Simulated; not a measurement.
All-electron atom: Rn+ in [Hg] 6p4.75 6d0.25 (fractional occupations, a model configuration).

Calculated with a radial shooting solver on a logarithmic mesh with Libxc functionals: scalar-relativistic Kohn-Sham, BLYP, spin-unpolarised, spherical densities, point nucleus.

Energy parts (Ry):
| part | energy |
|---|---|
| total | -47114.4027 |
| kinetic | 54076.5767 |
| electron-nucleus | -118189.0446 |
| Hartree | 17838.7183 |
| exchange-correlation | -840.6531 |

Orbitals (lengths in bohr, moments of r in powers of bohr; r(90%) holds 90 % of the orbital's charge):
orbital	occ.	eigenvalue (Ry)	r(90%)	<r^4>	<r>
1s	2	-7252.252	0.0277	2.775e-07	0.01503
2s	2	-1321.213	0.0985	0.00003925	0.06321
2p	6	-1119.947	0.0947	0.00003375	0.05800
3s	2	-324.5746	0.239	0.001397	0.1631
3p	6	-267.6953	0.248	0.001599	0.1660
3d	10	-213.3308	0.233	0.001228	0.1506
4s	2	-77.92728	0.510	0.02952	0.3565
4p	6	-59.31393	0.552	0.04013	0.3817
4d	10	-38.90877	0.592	0.05229	0.3988
4f	14	-16.66713	0.639	0.07192	0.4072
5s	2	-15.56603	1.09	0.6187	0.7683
5p	6	-10.13109	1.25	1.056	0.8704
5d	10	-4.13664	1.59	2.778	1.075
6s	2	-2.30778	2.63	20.80	1.829
6p	4.75	-1.20584	3.43	59.80	2.339
6d	0.25	-0.31526	6.81	905.2	4.408

The highest occupied level is 6d at -4.289 eV. The density falls to 0.001 e/bohr^3 at r = 4.36 bohr. Summed over all electrons, <r^2> = 68.71 bohr^2, which gives a Langevin (diamagnetic) susceptibility term of -54.4 x 10^-6 cm^3/mol.

Run time: the calculation behind this needed 0.25 s of wall time on one thread (processor not recorded).
